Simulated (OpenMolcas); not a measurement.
Cr3+ with 6 ligands (cyanide (C-bound)) in octahedral coordination (Oh). A charge of +0.5 e stands 3.2 Å behind each ligand. Ligand basis ANO-RCC-VDZP.

```
Program             : OpenMolcas 26.06
Method              : CASSCF
Basis               : ANO-RCC-VDZP [5s4p2d1f]
Scalar Hamiltonian  : DKH2, point nucleus
Active space        : 3 electrons in 5 orbitals (3d)
State averaging     : 2S+1 = 4 even, 10 roots; 2S+1 = 2 even, 40 roots
Spin-orbit coupling : state interaction with AMFI integrals over the reference wave functions
```

All ligands move together. At R = 1.9 Å the first state of the same spin is 37218 cm-1, and at R = 1.99 Å it is 29569 cm-1.

Question: A third run gives 24230 cm-1. What distance was it run at?

Answer: With a power law R^-n the two known points give n = -ln(29569 / 37218) / ln(1.99 / 1.9) = 4.97. Then R = 1.9 × (37218 / 24230)^(1/4.97) = 2.071 Å. The run was at 2.07 Å, so the estimate is off by +0.001 Å.

Without dynamic correlation the repulsion within the d shell is too large (B by tens of per cent), so at a given field states of lower spin stand too high. Ligand-to-metal charge-transfer states are missing. With cyanide B can be far above the real value. With no ligand orbital active B as a rule stays too high, so bands that hang on it stand too high and its fall with covalency is understated. No π* orbital is active, which lowers the field, and the bond length is a model value, so 10Dq can be off either way by tens of per cent, and charge-transfer states below the high d-d states are missing. The least metal-like active orbital is 78 % on the metal (Löwdin) and no ligand orbital is active, so the numbers are rough (holds for R = 1.9). The least metal-like active orbital is 81 % on the metal (Löwdin) and no ligand orbital is active, so the numbers are rough (holds for R = 1.99). The least metal-like active orbital is 83 % on the metal (Löwdin) and no ligand orbital is active, so the numbers are rough (holds for R = 2.07). No measured value stands beside these numbers; the geometry is a model, was not optimised and need not be the one that this ion takes.

Run times: 3 timed runs behind this (inputs of 13 atoms) took 41 to 60 s of wall time each, on one thread of Arm Neoverse V1 or Arm Neoverse V2. Launch command: `OMP_NUM_THREADS=1 MOLCAS_MEM=2457 MOLCAS_PROJECT=a pymolcas a.inp > a.log`. The hosts were shared with other jobs, which can slow a run.
